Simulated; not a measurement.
Reactions of `C[N](C)[Hf]([F])([Cl])[SeH]`.

Calculated with an electronic-structure code (gas phase, PBE0-D4/def2-TZVP geometries, no zero-point term in ΔE). CCSD(T)/CBS adds triple-zeta CCSD(T) − MP2 to the extrapolated MP2 energy (def2 sets, frozen cores). This one scheme is used for every species. DFT in def2-TZVPP. Elements past krypton have def2 core potentials. For Hf, I, Se outer-core shells are correlated without core-valence functions, which leaves a few kJ/mol of doubt a bond. Scalar relativity is left out up to krypton. One conformer a species, not always the lowest.

```csv
reaction,PBE-D4 (kJ/mol)
`C[N](C)[Hf]([F])([Cl])[SeH]` + HCl → `C[N](C)[Hf]([F])([Cl])[Cl]` + H₂Se,-55
`C[N](C)[Hf]([F])([Cl])[SeH]` + `N=C=O` → `C[N](C)[Hf]([F])([Cl])[N]=C=O` + H₂Se,-22
`C[N](C)[Hf]([F])([Cl])[SeH]` + `CNC` → `C[N](C)[Hf]([F])([SeH])[N](C)C` + HCl,93
`C[N](C)[Hf]([F])([Cl])[SeH]` + H₂O → `[OH][Hf]([F])([Cl])[SeH]` + `CNC`,-47
`C[N](C)[Hf]([F])([Cl])[SeH]` + H₂S → `C[N](C)[Hf]([F])([SH])[Cl]` + H₂Se,10
`C[N](C)[Hf]([F])([Cl])[SeH]` + HI → `C[N](C)[Hf]([F])([Cl])[I]` + H₂Se,-45
```

Task: Give the CCSD(T)/CBS values in the same order. (Estimate.)

Result: the program gave: -55, -28, 93, -46, 15, -50 kJ/mol.

Largest T1 diagnostic: 0.018, for `N=C=O`.

Wall-clock times of runs on species here: PBE0-D4/def2-TZVP vibrational analysis (12 runs), 0.8 s to 4.3 min each. They ran on 2 threads of AMD EPYC 7R13 (where recorded), plus one NVIDIA H100 GPU for 5 of the runs. Some shared hosts and GPUs; development build.
